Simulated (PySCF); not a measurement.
Trends in electronic spectra. Computed with PySCF 2.14.0, density-fitted response routines, TDDFT B3LYP/def2-SVPD, vertical, gas phase, core orbitals frozen in the response. Geometries: GFN2-xTB; one conformer of each isolated species. Triplets are in the Tamm–Dancoff approximation. 'Strongest' means the level of largest summed f among the lowest 8 singlets; it needn't be the same kind of state in each.

**Question.** Rank by computed energy of the strongest computed level, lowest first.
A. `[H]/N=C/Cc1ccnnc1`
B. `O=P1(C(F)(F)F)CCC1`
C. `C=CC1=NN=NC(C)=C1`
D. `OCPC1CC1`
E. `C=CPCOC`

**Answer.** C (5.23 eV), E (5.59 eV), A (5.92 eV), D (6.54 eV), B (7.73 eV).

| SMILES | strongest (eV) | HOMO (eV) | f (S1) | T1 (eV) | S1 (eV) | S1 mainly |
| --- | --- | --- | --- | --- | --- | --- |
| C=Cc1cc(C)nnn1 | 5.23 | -6.50 | 0.000 | 2.47 | 3.10 | H→L (99%) |
| C=CPCOC | 5.59 | -6.47 | 0.186 | 4.08 | 5.59 | H→L (93%) |
| [H]/N=C/Cc1ccnnc1 | 5.92 | -6.37 | 0.004 | 2.66 | 3.37 | H→L (96%) |
| OCPC1CC1 | 6.54 | -6.87 | 0.036 | 5.24 | 6.04 | H→L (91%) |
| O=P1(C(F)(F)F)CCC1 | 7.73 | -8.18 | 0.004 | 6.73 | 7.04 | H→L (52%) |

H and L stand for HOMO and LUMO.

- `C=Cc1cc(C)nnn1`: Löwdin shares by element: HOMO nitrogen 86%, carbon 5% or more; LUMO carbon 48% or more, nitrogen 14% or more (atoms not listed hold the other 38%).
- `C=CPCOC`: Löwdin shares by element: HOMO phosphorus 44%, carbon 41% or more; LUMO carbon 61% or more, phosphorus 12%, hydrogen 5% or more (atoms not listed hold the other 22%).
- `[H]/N=C/Cc1ccnnc1`: Löwdin shares by element: HOMO nitrogen 78% or more, carbon 15% or more; LUMO nitrogen 35% or more, carbon 34% or more (atoms not listed hold the other 31%).
- `OCPC1CC1`: Löwdin shares by element: HOMO phosphorus 55%, carbon 23% or more, oxygen 7% (atoms not listed hold the other 15%); LUMO phosphorus 23%, oxygen 19%, carbon 16% or more, hydrogen 13% or more (atoms not listed hold the other 28%).
- `O=P1(C(F)(F)F)CCC1`: Löwdin shares by element: HOMO oxygen 50%, carbon 15% or more, phosphorus 13% (atoms not listed hold the other 22%); LUMO hydrogen 25% or more, carbon 15% or more, phosphorus 11% (atoms not listed hold the other 50%).

Time and hardware: 5 timed runs behind this (TDDFT B3LYP/def2-SVPD; inputs of 15 to 16 atoms) took 27 s to 2.1 min of wall time each (median 41 s), on one thread of Arm Neoverse V2 or Intel Xeon at 2.5 GHz (where recorded). Some hosts were shared with other jobs, which can slow a run.
